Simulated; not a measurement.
Results of a calculation; reference values are marked as such.
Te2+, 50 electrons, occupied as [Kr] 4d10 5s1.5 5p2 4f0.5 (fractional occupations, a model configuration). Code: a radial shooting solver on a logarithmic mesh with Libxc functionals. Model: non-relativistic Kohn-Sham, PBE, spin-unpolarised, spherical densities, point nucleus; relativity is left out, which matters for an element this heavy.

Normalised radial functions P(r) = r R(r), r in bohr:

r              5s       5d
0.003872   0.0577   0.0000
0.006158   0.0807   0.0001
0.009793   0.1035   0.0004
0.01545    0.1124   0.0013
0.02457    0.0828   0.0047
0.03908   -0.0109   0.0147
0.06216   -0.1436   0.0409
0.09886   -0.1720   0.0926
0.1572     0.0556   0.1506
0.2501     0.2783   0.1280
0.3977    -0.0425  -0.0567
0.6325    -0.4242  -0.2521
1.006      0.1119  -0.1411
1.587      0.7836   0.2555
2.524      0.6129   0.5838
4.015      0.1455   0.4867
6.385      0.0077   0.1626
10.15      0.0000   0.0144
16.15      0.0000   0.0002

5s: eigenvalue -33.085 eV, 4 radial nodes at r = 0.0375, 0.145, 0.384, 0.947 bohr, <r> = 2.03 bohr, 90 % of the charge inside 2.92 bohr. 5d (empty): eigenvalue -11.705 eV, 2 radial nodes at r = 0.356, 1.21 bohr, <r> = 3.39 bohr, 90 % of the charge inside 5.05 bohr.

The run behind this took 0.14 s on one thread (processor not recorded).
